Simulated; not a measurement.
Consider the formal exchange of groups at a B–O bond: `BOB1CO1` + `[InH3]` → `[InH2][B]1CO1` + `BO`.

Program: an electronic-structure code. Geometries: PBE0-D4/def2-TZVP. ΔE: electronic, gas phase. CCSD(T)/CBS is the MP2 limit (def2-TZVPP, def2-QZVPP) plus CCSD(T) − MP2 in def2-TZVPP, frozen cores. This one scheme is used for every species. DFT in def2-TZVPP. Elements past krypton have def2 core potentials. For In outer-core shells are correlated without core-valence functions, which leaves a few kJ/mol of doubt a bond. One conformer a species, not always the lowest.

Q: Is it downhill or uphill in electronic energy at CCSD(T)/CBS, and by how much? (Estimate.)

A: Computed: Uphill: ΔE = +17.2 kcal/mol.

Q: What do these levels give: PBE-D4, BLYP-D4, r2SCAN-D4, CAM-B3LYP-D4, ωB97M-V, B2PLYP, PBE-QIDH, BLYP, r2SCAN, BHLYP, HF/def2-SVP, MP2/CBS(def2)? (An estimate is asked.)

A: Computed: PBE-D4 15.9, BLYP-D4 18.8, r2SCAN-D4 18.7, CAM-B3LYP-D4 20.9, ωB97M-V 19.1, B2PLYP 19.1, PBE-QIDH 18.0, BLYP 18.3, r2SCAN 18.7, BHLYP 22.0, HF/def2-SVP 26.9, MP2/CBS(def2) 16.7 kcal/mol.

Largest T1 diagnostic among the species: 0.016.

In def2-TZVPP, CCSD(T) changes the Hartree–Fock value by −7.9 kcal/mol (the triples alone add −0.9 kcal/mol) and MP2 changes it by −8.4 kcal/mol. At CCSD(T), def2-SVP lies +3.5 kcal/mol from the extrapolated value and def2-TZVPP +0.2 kcal/mol. From BLYP to BHLYP (50 % exact exchange), in def2-TZVPP and without D4, ΔE moves by +3.7 kcal/mol.

Wall times of runs on species here (4 to 9 atoms): BLYP-D4/def2-TZVPP single point (4 runs), 0.65 to 2.9 s each; CAM-B3LYP-D4/def2-TZVPP single point (4 runs), 0.75 to 3.9 s each; MP2/def2-QZVPP single point (2 runs), 17 to 19 s each; PBE0-D4/def2-TZVP vibrational analysis (4 runs), 13 s to 2.4 min each. They ran on 2 threads of Arm Neoverse V1 or Intel Xeon at 2.6 GHz (where recorded). Some hosts were shared with other jobs. The program was a development build.
